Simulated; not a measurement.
Harmonic frequencies (cm⁻¹) at PBE0-D4/def2-TZVP from the program: 162, 182, 294, 370, 644, 704, 837, 913, 959, 993, 1001, 1134, 1160, 1178, 1490, 1600, 2581, 2651, 3076, 3155, 3673.

Q: Which molecule is it?
A. `BBC=N`
B. `NB1BC1`
C. `BC=NB`
D. `BB1CN1`

A: D.

Wall times of runs on species here: PBE0-D4/def2-TZVP vibrational analysis (4 runs), 92 s to 2.7 min each. They ran on 2 threads of Arm Neoverse N1 or Arm Neoverse V1. Shared hosts; development build.
